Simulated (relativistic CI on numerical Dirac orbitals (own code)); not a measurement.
## Electric-dipole transitions in Es³³⁺

Computed by Dirac-Coulomb-Breit CI, orbitals from a KLI potential per configuration, QED by a radiative potential, unscaled Slater integrals (own radial code, finite nucleus).

Configurations in the expansion (outside the closed core [Kr] 4d10): 4f¹⁴5s²5p⁴, 4f¹⁴5s5p⁵, 4f¹⁴5s²5p³5d, 4f¹⁴5p⁶, 4f¹⁴5s5p⁴5d, 4f¹⁴5s²5p³5f, 4f¹⁴5s²5p³5g, 4f¹⁴5s5p⁴5f, 4f¹³5s²5p⁵, 4f¹⁴5p⁵5d, 4f¹⁴5s5p³5d², 4f¹⁴5s²5p³6s, 4f¹⁴5s²5p²5d5f, 4f¹⁴5s5p⁴5g, 4f¹⁴5s²5p³6p, 4f¹⁴5p⁵5f, 4f¹⁴5p⁵6s, 4f¹³5s²5p⁴5d, 4f¹⁴5s5p³5d6s, 4f¹⁴5s5p⁴6s, 4f¹⁴5s²5p²5f6s, 4f¹⁴5s²5p³6d, 4f¹⁴5s²5p²5d², 4f¹⁴5s²5p5d³, 4f¹⁴5s5p²5d³, 4f¹⁴5s²5p5d²5f, 4f¹⁴5s²5p5d²5g, 4f¹⁴5s5p²5d²5f, 4f¹⁴5p⁴5d², 4f¹⁴5p³5d³, 4f¹⁴5p³5d²5f, 4f¹⁴5p³5d²5g, 4f¹⁴5s²5p²6s², 4f¹⁴5s²5p5d6s², 4f¹⁴5s5p²5d6s², 4f¹⁴5s²5p5f6s², 4f¹⁴5s²5p5g6s², 4f¹⁴5s5p²5f6s². Double excitations out of closed p, d and f shells are left out; levels of such configurations are missing from the list, as are those of other unlisted configurations, and high levels can miss mixing partners. These lack a partner that the ground configuration has and come out too high: 4f¹³5s²5p⁴5d, 4f¹⁴5s²5p³6s, 4f¹⁴5s5p⁴5g, 4f¹⁴5s²5p³6p, 4f¹⁴5s5p⁴6s.

| λ vac (Å) | Lower | Upper | A (s⁻¹) | log gf | S velocity/length |
| --- | --- | --- | --- | --- | --- |
| 49.379 | 4f¹⁴5s²5p³5d ³F°3 [8] | 4f¹⁴5s²5p²5d² ³F3 [95] | 2.59e+12 | 0.82 | 1.00 |
| 49.396 | 4f¹⁴5s²5p³5d ³F°4 [9] | 4f¹⁴5s²5p²5d² ³D3 [123] | 2.63e+12 | 0.83 | 1.00 |
| 49.795 | 4f¹⁴5s²5p³5d ³D°2 [10] | 4f¹⁴5s²5p²5d² ³F3 [126] | 2.35e+12 | 0.79 | 0.99 |
| 49.798 | 4f¹⁴5s²5p³5d ³F°4 [9] | 4f¹⁴5s²5p²5d² ³F4 [117] | 2.41e+12 | 0.91 | 0.99 |
| 49.937 | 4f¹⁴5s²5p⁴ ³P2 [1] | 4f¹⁴5s²5p³5d ³S°1 [24] | 3.08e+12 | 0.54 | 0.99 |
| 49.944 | 4f¹⁴5s²5p³5d ³F°4 [9] | 4f¹⁴5s²5p²5d² ³G5 [113] | 2.38e+12 | 0.99 | 0.99 |
| 50.071 | 4f¹⁴5s²5p³5d ³D°3 [11] | 4f¹⁴5s²5p²5d² ³D3 [132] | 2.22e+12 | 0.77 | 0.99 |
| 50.078 | 4f¹⁴5s²5p⁴ ³P2 [1] | 4f¹⁴5s²5p³5d ³P°2 [23] | 2.80e+12 | 0.72 | 0.99 |
| 50.133 | 4f¹⁴5s²5p⁴ ¹S0 [2] | 4f¹⁴5s²5p³5d ³D°1 [28] | 2.73e+12 | 0.49 | 0.99 |
| 50.213 | 4f¹⁴5s²5p⁴ ³P2 [1] | 4f¹⁴5s²5p³5d ³D°3 [22] | 2.58e+12 | 0.83 | 0.98 |
| 50.531 | 4f¹⁴5s²5p³5d ³D°3 [11] | 4f¹⁴5s²5p²5d² ³F4 [130] | 2.12e+12 | 0.86 | 0.98 |
| 50.716 | 4f¹⁴5s²5p⁴ ¹D2 [4] | 4f¹⁴5s²5p³5d ¹F°3 [81] | 2.11e+12 | 0.76 | 0.99 |
| 50.939 | 4f¹⁴5s²5p³5d ³D°3 [22] | 4f¹⁴5s²5p²5d² ³G4 [298] | 2.40e+12 | 0.92 | 0.98 |
| 59.246 | 4f¹⁴5s²5p³5d ³D°2 [5] | 4f¹⁴5s5p⁴5d ³G3 [66] | 9.48e+11 | 0.54 | 0.96 |
| 64.532 | 4f¹⁴5s²5p³5d ³F°3 [8] | 4f¹⁴5s²5p³5f ¹G4 [59] | 8.70e+11 | 0.69 | 0.96 |
| 65.697 | 4f¹⁴5s²5p³5d ³G°4 [20] | 4f¹⁴5s²5p³5f ¹H5 [172] | 1.29e+12 | 0.96 | 0.96 |
| 74.955 | 4f¹⁴5s²5p³5d ³F°4 [9] | 4f¹⁴5s²5p³5f ³G5 [52] | 4.94e+11 | 0.66 | 0.96 |
| 76.163 | 4f¹⁴5s²5p⁴ ³P1 [3] | 4f¹⁴5s²5p³5d ³P°2 [39] | 7.90e+11 | 0.54 | 0.98 |
| 78.349 | 4f¹⁴5s²5p⁴ ¹D2 [4] | 4f¹⁴5s²5p³5d ¹F°3 [38] | 9.69e+11 | 0.80 | 0.99 |
| 79.543 | 4f¹⁴5s²5p⁴ ³P2 [1] | 4f¹⁴5s²5p³5d ³D°3 [11] | 7.42e+11 | 0.69 | 0.99 |

Terms are leading LS components. Brackets give the number of a level in order of energy, since labels repeat. The list gives strong lines, with weight on those to low levels, among the lowest 400 of 9325 levels, so that lines to higher ones, which can be the strongest, are missing. Levels whose partners in the same complex of configurations lie outside the list can be far off, and so can their lines. Rates are taken at the computed energies, electric ones in the length gauge. A velocity-to-length ratio far from 1 marks an uncertain rate.

At this charge energies of transitions that change n are usually good to better than 1 %, and those within a shell (Δn = 0) to a few per cent.

LS names give the leading component of a level, which can be under half, so a name can repeat, a term be missing and a line seem to break the LS rules.

Run time: the calculation behind this took 21 s of wall time on one thread of AMD EPYC 7R43 (Zen 3). The host was shared, so the time is rough.
